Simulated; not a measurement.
Geometry (Å), basis aug-cc-pVDZ:
```xyz
10

C     -0.82881    -0.85322     0.09334
C     -0.92924     0.62461    -0.23544
C      0.34002     0.13822     0.40951
N      1.51630     0.19488    -0.33551
H     -0.64569    -1.52977    -0.73415
H     -1.46791    -1.24047     0.88781
H     -1.63578     1.22446     0.33363
H     -0.82635     0.90803    -1.27730
H      0.33128     0.35172     1.50536
H      2.13854    -0.53581     0.02874
```

Output of a run of the program:

```
WARN dft: RAYON_NUM_THREADS=4 ignored (pool sized by the plan → 4); use --threads N
Functional definition: HF
integrals: 0.40 GiB planned
1448 factors; integrals over basis functions are off by at most 6.0e-4 eV
mean field: 0.57 GiB planned
mean field evaluation 1: about -4662.5262 eV, gradient 3.2e1 eV
mean field evaluation 2: about -4662.5270 eV, gradient 3.2e1 eV
mean field evaluation 4: about -4665.3127 eV, gradient 5.1e0 eV
mean field evaluation 8: about -4665.3894 eV, gradient 1.7e-3 eV
mean field evaluation 16: about -4665.3880 eV, gradient 2.6e-1 eV
mean field -4665.38939998 eV, -171.4498981347 hartree, gradient 1.9e-6 eV, S^2 0.000000; 0 other end points of the search recorded, 0 dependent functions left out
4 core orbitals not correlated
reference -4665.38939998 eV, -171.4498981347 hartree; 12, 12 occupied and 130, 130 virtual orbitals, 1448 factors
densities: 2.32 GiB planned
second order -17.44839627 eV of doubles, -0.00000000 eV of singles
coupled cluster: 1.21 GiB planned
cycle   1  -17.77093312 eV  change   -3.2e-1 eV  update   1.2e-1
cycle   2  -18.19680839 eV  change   -4.3e-1 eV  update   4.2e-2
cycle   3  -18.34584606 eV  change   -1.5e-1 eV  update   3.2e-2
cycle   4  -18.37459879 eV  change   -2.9e-2 eV  update   1.4e-2
cycle   5  -18.36670092 eV  change    7.9e-3 eV  update   1.1e-2
cycle   6  -18.36489033 eV  change    1.8e-3 eV  update   6.9e-3
cycle   7  -18.36701343 eV  change   -2.1e-3 eV  update   4.0e-3
cycle   8  -18.36704860 eV  change   -3.5e-5 eV  update   2.1e-3
cycle   9  -18.36659430 eV  change    4.5e-4 eV  update   1.1e-3
cycle  10  -18.36740662 eV  change   -8.1e-4 eV  update   5.4e-4
cycle  11  -18.36736952 eV  change    3.7e-5 eV  update   3.2e-4
cycle  12  -18.36703065 eV  change    3.4e-4 eV  update   1.7e-4
cycle  13  -18.36707101 eV  change   -4.0e-5 eV  update   1.1e-4
cycle  14  -18.36700806 eV  change    6.3e-5 eV  update   6.6e-5
cycle  15  -18.36700173 eV  change    6.3e-6 eV  update   4.0e-5
cycle  16  -18.36701777 eV  change   -1.6e-5 eV  update   2.3e-5
cycle  17  -18.36702608 eV  change   -8.3e-6 eV  update   1.3e-5
cycle  18  -18.36702686 eV  change   -7.8e-7 eV  update   7.0e-6
cycle  19  -18.36702720 eV  change   -3.4e-7 eV  update   3.7e-6
cycle  20  -18.36702688 eV  change    3.2e-7 eV  update   2.1e-6
perturbative correction -0.74899272 eV, -0.0275249748 hartree
the calculation of the forces begins
Total energy: -4684.50541958 eV, -172.1523988978 hartree
Atom 0 at    -0.828807    -0.853219     0.093339 Å, force     0.032482    -0.292105     0.024097 eV/Å
Atom 1 at    -0.929244     0.624606    -0.235437 Å, force    -0.222981     0.395393    -0.149385 eV/Å
Atom 2 at     0.340019     0.138222     0.409506 Å, force    -0.515114    -0.053441     0.665665 eV/Å
Atom 3 at     1.516299     0.194883    -0.335508 Å, force     0.703275     0.231858    -0.672223 eV/Å
Atom 4 at    -0.645690    -1.529774    -0.734147 Å, force     0.091946    -0.298693    -0.381580 eV/Å
Atom 5 at    -1.467906    -1.240465     0.887812 Å, force    -0.203486    -0.156268     0.377629 eV/Å
Atom 6 at    -1.635776     1.224459     0.333630 Å, force    -0.284990     0.250361     0.252463 eV/Å
Atom 7 at    -0.826353     0.908032    -1.277295 Å, force     0.055206     0.120894    -0.464883 eV/Å
Atom 8 at     0.331281     0.351722     1.505362 Å, force     0.068804     0.060166     0.236524 eV/Å
Atom 9 at     2.138544    -0.535814     0.028744 Å, force     0.274858    -0.258165     0.111694 eV/Å
Dipole moment:    -0.839643    -0.205232     0.385336 e Å
```

Problem. Write an input that produces this run.

Solution. Several could match; the one computed here: 
Input:
```yaml
crystal:
  periodic: [false, false, false]
  atoms:
    - {symbol: C, position_ang: [-0.82880747, -0.85321887, 0.09333913]}
    - {symbol: C, position_ang: [-0.92924405, 0.62460597, -0.23543664]}
    - {symbol: C, position_ang: [0.34001918, 0.13822213, 0.40950566]}
    - {symbol: N, position_ang: [1.51629915, 0.19488341, -0.33550768]}
    - {symbol: H, position_ang: [-0.64568999, -1.52977438, -0.73414714]}
    - {symbol: H, position_ang: [-1.46790648, -1.24046512, 0.88781194]}
    - {symbol: H, position_ang: [-1.63577576, 1.22445929, 0.33362985]}
    - {symbol: H, position_ang: [-0.82635303, 0.90803235, -1.27729542]}
    - {symbol: H, position_ang: [0.33128085, 0.35172249, 1.50536208]}
    - {symbol: H, position_ang: [2.13854425, -0.53581382, 0.02874361]}
basis:
  gaussian:
    orbitals: aug-cc-pVDZ
total_charge: -1
magnetization: {spin_polarized: false}
correlation: {method: ccsd_t, electrons: outside_noble_gas}
output: {forces: true}
```
